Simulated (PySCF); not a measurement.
# Ac⁷⁶⁺: ionisation energy

Ac⁷⁶⁺ [Ne] 3s2 3p1 [3p1/2^1, M_J = 1/2] → Ac⁷⁷⁺ [Ne] 3s2, as a difference of total energies. All numbers are calculated (PySCF 2.14, the two-component X2C-1e Hamiltonian, in an uncontracted even-tempered set (17 s from 30 bohr⁻², ratio 2.4; 14 p from 39 bohr⁻², ratio 2.4; 4 d from 130 bohr⁻², ratio 2.6; 4 f from 190 bohr⁻², ratio 2.6)). Correlated levels: 1s2 frozen; the 44 highest virtual spinors dropped. "Screened" scales the spin-orbit matrix elements by Boettger's factors to mimic the two-electron term; Breit and QED terms are absent.

```
                    method  ionisation energy (eV)
           GHF (spin-free)                 10020.6
          GMP2 (spin-free)                 10021.3
 GHF (screened spin-orbit)                 10679.2
GMP2 (screened spin-orbit)                 10679.0
```

Breit and QED terms and the two-electron picture change are absent.

The spin-free rows lack the spin-orbit shift.

For comparison: 10660 ± 110 eV (theoretical estimate listed by NIST; NIST Atomic Spectra Database, ionization energies).
